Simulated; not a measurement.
Values are calculated unless marked as measured or tabulated.
Problem. Ionisation of neutral hassium, [Rn] 5f14 6d6 7s2, to Hs+, [Rn] 5f14 6d5 7s2, under several functionals. Scalar-relativistic Kohn-Sham, spin-polarised, spherical densities, finite nucleus; open shells are filled with parallel spins first (spin-orbit coupling, left out, can overturn this in heavy ions); a radial shooting solver on a logarithmic mesh with Libxc functionals. Known Delta-SCF values: MS2 meta-GGA 7.994 eV; LDA (Slater exchange, Perdew-Wang correlation) 8.431 eV; TASK exchange with Perdew-Wang LDA correlation 6.860 eV. What does PBEsol give, and what is its highest occupied eigenvalue?

Solution. 8.023 eV by Delta-SCF; the 6d eigenvalue is -3.927 eV. NIST: 7.6 eV (semi-empirical).

Timing: 18 timed runs behind this took 0.3 to 0.36 s of wall time each (median 0.35 s), on one thread (processor not recorded).
